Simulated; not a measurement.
Neutral lithium, configuration 1s1 2s1 3d1 (not the ground configuration).

Method: scalar-relativistic Kohn-Sham, exchange-only PBE, spin-polarised, spherical densities, finite nucleus; open shells are filled with parallel spins first; Fermi nuclear charge, rms radius 2.444 fm; computed with a radial shooting solver on a logarithmic mesh with Libxc functionals.

Energy parts (hartree):
total: -5.15791
kinetic: 5.15909
electron-nucleus: -11.04539
Hartree: 1.91770
exchange: -1.18931

Orbitals (lengths in bohr, moments of r in powers of bohr; r(max) is where P^2 peaks; r(90%) holds 90 % of the orbital's charge):
| orbital | occ. | eigenvalue (hartree) | <1/r> | r(90%) | <r^2> | r(max) |
|---|---|---|---|---|---|---|
| 1s up | 1 | -3.19093 | 2.977 | 0.910 | 0.3496 | 0.3321 |
| 2s up | 1 | -0.35237 | 0.5734 | 3.88 | 7.418 | 2.084 |
| 3d up | 1 | -0.02248 | 0.1315 | 14.9 | 104.8 | 7.823 |

The highest occupied level is 3d up at -0.612 eV. The electron density at the nucleus is 9.281 e/bohr^3 (large components only). Summed over all electrons, <r^2> = 112.6 bohr^2, which gives a Langevin (diamagnetic) susceptibility term of -89.2 x 10^-6 cm^3/mol. The density falls to 0.001 e/bohr^3 at r = 3.80 bohr.

Empty levels of this run are not shown, since the potential may be unsettled where no density lies.

The calculation behind this needed 0.09 s of wall time on one thread of Arm Neoverse V2. The host was shared with other jobs.
